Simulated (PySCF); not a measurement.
Molecule: `C[Si@H]1[SiH2][Si@@H](Br)[SiH2]1`, CH9BrSi4.

Bonds (- single, = double, # triple, : aromatic): C1-Si2 1.884 Å, Si2-Si3 2.372 Å, Si3-Si4 2.355 Å, Si4-Br5 2.260 Å, Si4-Si6 2.356 Å, Si6-Si2 2.374 Å. C1 carries H7, H8, H9; Si2 carries H10; Si3 carries H11, H12; Si4 carries H13; Si6 carries H14, H15. Stereochemistry as in C[Si@H]1[SiH2][Si@@H](Br)[SiH2]1. H12, H14 are cis to C1 on the ring; H11, H15 are trans to C1 on the ring.

Geometry PBE0-D3(BJ)/def2-SVP throughout; GIAO in PySCF 2.14, gas phase, one conformer, non-relativistic; equivalent atoms averaged; basis pcSseg-1.

(1) How do the absolute shieldings σ depend on the functional? (a selection of nuclei; ppm; last column core-seconds on shared hosts with different chips, so compare them loosely)

(2) Which nucleus among those listed moves most, in ppm?

Results:

(1) 
```
functional                    kind     C1    Si4    Si2  Si3/Si6     Br5    H10  H12/H14  H11/H15  H7/H8/H9  core-s
        HF            Hartree–Fock  197.6  397.7  442.3    468.2  2972.7  27.60    28.00    28.13     30.98      17
       LDA                     LDA  185.5  303.8  368.2    400.3  2738.8  25.70    26.36    26.28     29.90      27
       PBE                     GGA  184.1  328.6  384.6    415.4  2755.0  26.37    26.95    26.89     30.29      32
      BLYP                     GGA  179.0  310.7  366.8    399.3  2735.1  26.68    27.26    27.23     30.48      32
      BP86                     GGA  183.5  324.7  381.8    412.2  2753.1  26.45    27.02    26.97     30.36      32
      OPBE                     GGA  189.2  363.6  414.5    441.9  2784.2  26.53    27.02    26.94     30.34      32
       KT2                     GGA  186.5  355.3  408.4    438.0  2767.2  26.35    26.95    26.87     30.26      42
       KT3                     GGA  185.5  363.0  411.8    440.7  2770.0  26.76    27.29    27.24     30.44      40
     B97-D                     GGA  182.7  335.7  390.6    420.5  2759.1  26.81    27.35    27.33     30.53      41
     B3LYP           global hybrid  183.9  327.8  382.5    412.8  2798.0  26.85    27.38    27.39     30.55      35
      PBE0           global hybrid  189.5  349.1  403.1    431.4  2830.8  26.64    27.16    27.14     30.42      34
  mPW1PW91           global hybrid  188.6  346.6  400.8    428.5  2829.5  26.74    27.24    27.23     30.48      32
      WP04           global hybrid  175.5  319.0  372.0    397.5  2754.2  27.68    28.04    28.10     30.79      27
     B97-2           global hybrid  188.3  353.1  405.9    433.8  2821.1  26.86    27.36    27.35     30.53      27
 BHandHLYP           global hybrid  189.7  352.7  404.3    432.4  2873.6  27.11    27.59    27.65     30.67      27
 CAM-B3LYP  range-separated hybrid  188.6  337.3  392.1    421.2  2841.9  26.88    27.40    27.44     30.57      38
   wB97X-D  range-separated hybrid  190.4  352.5  406.0    433.3  2849.3  26.86    27.37    27.39     30.60      44
   LC-wPBE  range-separated hybrid  195.8  364.0  416.9    442.6  2892.1  26.95    27.42    27.45     30.62      47
```

(2) Br5 (bromine bonded to Si): from 2735.1 ppm with BLYP to 2972.7 ppm with HF. The smallest spread is 1.08 ppm, at H7/H8/H9. Proton shifts span only some 12 ppm, so a few tenths of a ppm matter as much there as several ppm in carbon.

Relativistic effects, spin–orbit coupling among them, are left out; they matter for Br and for the light atoms bonded to it.
